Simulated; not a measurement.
Calculated with an electronic-structure code (gas phase, PBE0-D4/def2-TZVP geometries, no zero-point term in ΔE). CCSD(T)/CBS is the MP2 limit (def2-TZVPP, def2-QZVPP) plus CCSD(T) − MP2 in def2-TZVPP, frozen cores. This one scheme is used for every species. Functionals use def2-TZVPP. B3LYP here is the variant with VWN-RPA as its local correlation; programs differ in this. HSE06 is defined as in plane-wave codes. Each species was taken in one conformer, which may not be the lowest.

`CC(C)NC(C)(C)C` + NH₃ → `CC(C)N` + tert-butylamine  (substitution at a C–N bond)

(1) Is it downhill or uphill in electronic energy at CCSD(T)/CBS, and by how much? (An estimate is asked.)

(2) What do these levels give: HSE06-D4, B3LYP, r2SCAN0, CCSD/def2-SVP, CCSD(T)/def2-SVP, HF/def2-TZVPP? (Estimate.)

Largest T1 diagnostic among the species: 0.009.

Answers

(1) The calculation gave: Downhill: ΔE = -0.06 eV.

(2) The calculation gave: HSE06-D4 -0.08, B3LYP -0.22, r2SCAN0 -0.14, CCSD/def2-SVP -0.11, CCSD(T)/def2-SVP -0.08, HF/def2-TZVPP -0.28 eV.

In def2-TZVPP, CCSD(T) changes the Hartree–Fock value by +0.23 eV (the triples alone add +0.04 eV) and MP2 changes it by +0.25 eV. Leaving LDA and LC-ωPBE aside and taking each functional with its dispersion term where it has one, the values, not all of them listed here, spread over 0.10 eV, from B2PLYP to revPBE-D4. LDA lies +0.13 eV from PBE without D4. The D4 term adds +0.15 eV with B3LYP and +0.09 eV with PBE0; it sums over pairs of atoms, weighted by their polarisabilities, and B3LYP, whose exchange is more repulsive, gets the larger term.

Wall times of runs on species here (4 to 25 atoms): LC-wPBE/def2-TZVPP single point (3 runs), 0.75 to 4.4 s each on 2 to 6 threads, plus one NVIDIA H100 GPU for one of the runs; PBE0-D4/def2-TZVP vibrational analysis (3 runs), 7.5 s to 5.1 min each on 2 to 4 threads. They ran on AMD EPYC 7R13 or Arm Neoverse V2 (where recorded). Some hosts and some GPUs were shared, and the program was a development build.
